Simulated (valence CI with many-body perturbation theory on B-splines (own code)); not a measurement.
Energy levels of Hs77+

Level of theory: configuration interaction combined with many-body perturbation theory (CI+MBPT): three valence electrons over a frozen Dirac-Fock core [Ar] 3d10, radial functions for each j: 11 s, 11 p, 10 d, 8 f, 5 g, 2 h, with the one-electron correlation potential Σ1, the two-electron term Σ2, the three-electron term Σ3, Breit, model QED; selected CI, second order for the rest, scaled by the run's own slope (own B-spline code, finite nucleus).

No measured spectrum was set against this ion. As an estimate, large intervals hold to a few tenths of a per cent, small ones and those within an open d or f shell to about a per cent.

Levels 91 to 135 of 172, with energies above the lowest level, (4s^2 4p1/2) J=1/2. "Leading %" is the weight of the configuration and term that name the level; weights of strongly mixed levels are sums over their largest components and can fall short, so below about 35 % the name and the second component can differ from the true leading terms, or belong to a minority configuration. In the jj column 3d3/2^4 stands for four electrons in 3d with j = 3/2. Lifetimes count E1, E2, E3, M1 and M2 decay at the calculated energies, and are blank where another channel may lead or the interval is too uncertain; long ones can be off by a factor of two.

```
No.  Configuration  Term     J  E (eV)  Leading %      g   Second component  Lifetime                 Leading jj
 91       4s 4p 4f    4D   7/2  2506.4         29  1.174   27 % 4s 4p 4f 2F    165 fs      4s 4p3/2 4f7/2 (79 %)
 92       4s 4p 4f    2F   5/2  2513.3         41  1.074   32 % 4s 4p 4f 2D    387 fs      4s 4p3/2 4f7/2 (92 %)
 93         4p 4d2   2P°   1/2  2520.1         50  0.644    36 % 4p 4d2 4D°   49.3 fs       4p1/2 4d3/2^2 (99 %)
 94       4s 4p 4f    2D   3/2  2523.1         79  0.847   12 % 4s 4p 4f 4D    605 fs      4s 4p3/2 4f7/2 (94 %)
 95         4p 4d2   2D°   3/2  2525.7         43  0.797    32 % 4p 4d2 4F°   24.5 fs       4p1/2 4d3/2^2 (99 %)
 96       4s 4p 4f    2F   7/2  2531.4         59  1.099   23 % 4s 4p 4f 2G   46.3 fs      4s 4p3/2 4f7/2 (93 %)
 97       4s 4p 4f    2G   9/2  2532.1         77  1.124   16 % 4s 4p 4f 4G   47.0 fs      4s 4p3/2 4f7/2 (98 %)
 98       4s 4p 4f    2D   5/2  2537.5         72  1.168   10 % 4s 4p 4f 4D   43.2 fs      4s 4p3/2 4f7/2 (97 %)
 99         4s 4d2    4F   9/2  2600.2         70  1.257     27 % 4s 4d2 2G    227 fs          4s 4d5/2^2 (96 %)
100         4s 4d2    2D   5/2  2608.7         50  1.323     40 % 4s 4d2 4P    227 fs          4s 4d5/2^2 (97 %)
101         4s 4d2    2P   3/2  2620.3         44  1.061     42 % 4s 4d2 2D    215 fs          4s 4d5/2^2 (97 %)
102         4s 4d2    2F   7/2  2620.5         61  1.091     20 % 4s 4d2 2G    188 fs          4s 4d5/2^2 (94 %)
103         4s 4d2    2S   1/2  2628.1         62  1.905     21 % 4s 4d2 4P    232 fs          4s 4d5/2^2 (98 %)
104         4p 4d2   4G°   7/2  2637.4         44  1.002    13 % 4p 4d2 2G°    313 fs   4p1/2 4d3/2 4d5/2 (86 %)
105         4p 4d2   2H°   9/2  2639.5         42  0.987    22 % 4p 4d2 2G°    357 fs   4p1/2 4d3/2 4d5/2 (72 %)
106         4p 4d2   2D°   5/2  2640.7         21  1.030    19 % 4p 4d2 4F°    271 fs   4p1/2 4d3/2 4d5/2 (89 %)
107         4p 4d2   4D°   3/2  2645.9         38  1.125    18 % 4p 4d2 2D°    375 fs   4p1/2 4d3/2 4d5/2 (95 %)
108         4p 4d2   4P°   1/2  2649.2         50  1.770    28 % 4p 4d2 4D°    477 fs  4p1/2 4d3/2 4d5/2 (100 %)
109         4p2 4f   2G°   7/2  2661.8         26  1.049    18 % 4p 4d2 2F°   52.4 fs   4p1/2 4p3/2 4f5/2 (53 %)
110         4p2 4f   2G°   7/2  2663.2         38  0.950    36 % 4p2 4f 4G°   66.5 fs   4p1/2 4p3/2 4f5/2 (78 %)
111         4p2 4f   2F°   5/2  2664.6         27  1.050     9 % 4p 4d2 4D°   52.6 fs   4p1/2 4d3/2 4d5/2 (50 %)
112         4p2 4f   4G°   5/2  2665.9         42  0.895    22 % 4p2 4f 2D°   59.7 fs   4p1/2 4p3/2 4f5/2 (89 %)
113         4p2 4f   4F°   3/2  2668.3         67  0.589    14 % 4p2 4f 2D°   53.4 fs   4p1/2 4p3/2 4f5/2 (94 %)
114         4p2 4f   2D°   3/2  2675.7         30  1.046    14 % 4p 4d2 4D°   53.7 fs   4p1/2 4p3/2 4f5/2 (53 %)
115         4p2 4f   2H°   9/2  2678.9         37  1.011    16 % 4p2 4f 4G°    105 fs   4p1/2 4p3/2 4f5/2 (67 %)
116         4p2 4f   2F°   5/2  2680.4         26  1.066    10 % 4p 4d2 4F°   48.1 fs   4p1/2 4p3/2 4f5/2 (50 %)
117         4p2 4f   2D°   3/2  2682.0         20  1.188    16 % 4p2 4f 4D°   46.0 fs   4p1/2 4d3/2 4d5/2 (53 %)
118         4p2 4f   2P°   1/2  2683.0         63  0.433    34 % 4p2 4f 4D°   80.8 fs   4p1/2 4p3/2 4f5/2 (96 %)
119         4s2 5s    2S   1/2  2685.3         99  1.991                      10.8 fs             4s^2 5s (99 %)
120         4p 4d2   2F°   7/2  2692.5         16  1.126    16 % 4p2 4f 4D°   47.4 fs   4p1/2 4p3/2 4f5/2 (46 %)
121         4p2 4f   4F°   9/2  2712.5         51  1.233    33 % 4p2 4f 4G°   62.4 fs   4p1/2 4p3/2 4f7/2 (99 %)
122         4p2 4f   2D°   5/2  2714.9         53  1.208    31 % 4p2 4f 4D°   70.8 fs   4p1/2 4p3/2 4f7/2 (97 %)
123         4p2 4f   4D°   7/2  2716.3         39  1.171    30 % 4p2 4f 2G°   60.6 fs   4p1/2 4p3/2 4f7/2 (83 %)
124         4p2 4f   2H°  11/2  2716.7         63  1.138    33 % 4p2 4f 4G°   94.0 fs   4p1/2 4p3/2 4f7/2 (96 %)
125         4p2 4f   2F°   7/2  2716.9         62  1.091    12 % 4p2 4f 2G°   84.7 fs   4p1/2 4p3/2 4f7/2 (95 %)
126         4p2 4f   2G°   9/2  2718.6         66  1.098    12 % 4p2 4f 4G°   94.2 fs   4p1/2 4p3/2 4f7/2 (89 %)
127         4p2 4f   2P°   3/2  2728.8         52  1.120    34 % 4p2 4f 2D°   90.5 fs   4p1/2 4p3/2 4f7/2 (93 %)
128         4p2 4f   2F°   5/2  2729.9         51  0.970    22 % 4p2 4f 2D°   65.6 fs   4p1/2 4p3/2 4f7/2 (95 %)
129       4s 4d 4f   4H°   7/2  2733.3         85  0.692  13 % 4s 4d 4f 2G°   50.3 fs      4s 4d3/2 4f5/2 (99 %)
130       4s 4d 4f   4F°   3/2  2743.7         53  0.672  26 % 4s 4d 4f 2D°   37.0 fs      4s 4d3/2 4f5/2 (86 %)
131       4s 4d 4f   4H°   9/2  2745.1         44  0.966  35 % 4s 4d 4f 2H°   39.4 fs      4s 4d3/2 4f5/2 (94 %)
132       4s 4d 4f   4F°   5/2  2747.1         32  0.994  25 % 4s 4d 4f 2D°   43.2 fs      4s 4d3/2 4f5/2 (96 %)
133            4p3   2P°   3/2  2747.4         43  1.225       24 % 4p3 2D°   21.2 fs             4p3/2^3 (86 %)
134       4s 4d 4f   4G°   5/2  2757.1         60  0.725  25 % 4s 4d 4f 2F°   37.5 fs      4s 4d3/2 4f5/2 (96 %)
135       4s 4d 4f   4G°   7/2  2761.6         40  0.999  24 % 4s 4d 4f 2G°   38.0 fs      4s 4d3/2 4f5/2 (94 %)
```

Where two levels of one J and parity lie close, their mixing, g and order are uncertain.

Time and hardware: the run behind this took 84 s (wall time) on one thread of AMD EPYC 7R43 (Zen 3). The host was shared with other jobs, which can slow a run.
